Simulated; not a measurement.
GaH2(CF3) (CH2F3Ga): single points at one geometry.

```yaml
crystal:
  periodic: [false, false, false]
  atoms:
    - {symbol: Ga, position_ang: [0.593286, 1.005323, 0.001425]}
    - {symbol: H, position_ang: [2.146441, 0.904887, 0.021116]}
    - {symbol: H, position_ang: [-0.228678, 2.323286, -0.098212]}
    - {symbol: C, position_ang: [-0.434726, -0.726279, 0.040864]}
    - {symbol: F, position_ang: [0.179440, -1.715720, 0.726319]}
    - {symbol: F, position_ang: [-0.573527, -1.169845, -1.240342]}
    - {symbol: F, position_ang: [-1.682234, -0.621653, 0.548819]}
basis:
  gaussian: {orbitals: def2-TZVP, initial_orbitals: start.molden}
hamiltonian: {xc: pbe}
correlation: {method: rpa}
scf: {omitted_lower_state_checks: [starts]}
```

The file start.molden holds the orbitals of an earlier run on this structure, at another level or in another basis.

```sh
$ dft run in.yaml --threads 4 --pin off --events-out ev --progress --plain --max-ram 3916MiB
```

Shortened log:

```
Functional definition: PBE
1255 factors; integrals over basis functions are off by at most 1.3e-3 eV
mean field evaluation 1: about -61584.5982 eV, gradient 1.3e1 eV
mean field evaluation 2: about -61584.7735 eV, gradient 1.9e-1 eV
mean field evaluation 4: about -61584.7662 eV, gradient 3.1e-4 eV
mean field -61584.76624016 eV, -2263.1984156721 hartree, gradient 3.0e-6 eV, S^2 0.000000; 0 other end points of the search recorded, 0 dependent functions left out
13 core orbitals not correlated: weight in the atoms' cores, before any rotation towards them, 1.000 or more for the frozen orbitals, at most 0.000 for the correlated occupied ones
reference -61515.03321131 eV, -2260.6357741286 hartree; 20, 20 occupied and 151, 151 virtual orbitals, 1255 factors
Total energy: -61561.54041054 eV, -2262.3448821767 hartree
Checks for a lower state left out: starts
```

Hardware: 4 threads of Arm Neoverse V1 on a shared host. Wall time 3.6 s.

The first input with `hamiltonian: {xc: {name: B3LYP}, dispersion: d4}`, `output: {orbitals: {seedname: orbitals}}` and without the key `correlation` (abridged; 2.3 s):

```
Functional definition: B3LYP
mean field -61603.04874529 eV, -2263.8702853434 hartree, gradient 9.4e-6 eV, S^2 0.000000
Total energy: -61603.25136781 eV, -2263.8777315836 hartree
Checks for a lower state left out: starts
```

As the first input, with `gaussian: {orbitals: STO-3G}`, `hamiltonian: {xc: hf}`, `output: {orbitals: {seedname: orbitals}}` and without the key `correlation` (abridged; 0.2 s):

```
Functional definition: HF
mean field -60777.54409627 eV, -2233.5335490391 hartree, gradient 1.4e-5 eV, S^2 0.000000
Total energy: -60777.54409627 eV, -2233.5335490391 hartree
Checks for a lower state left out: starts
```

The first input with `hamiltonian: {xc: hse06, dispersion: d4}`, `output: {orbitals: {seedname: orbitals}}` and without the key `correlation` (abridged; 2.6 s):

```
Functional definition: HSE06
mean field -61585.38728225 eV, -2263.2212385478 hartree, gradient 7.3e-6 eV, S^2 0.000000
Total energy: -61585.48393867 eV, -2263.2247906060 hartree
Checks for a lower state left out: starts
```

Geometry: r2SCAN-D4/def2-SVP.

B3LYP takes the VWN-RPA correlation. HSE06 is defined as in plane-wave codes, on full-range PBE exchange. Correlated methods freeze 13 core orbitals; core or outer-core shells of Ga are correlated, in sets that lack core-valence functions.
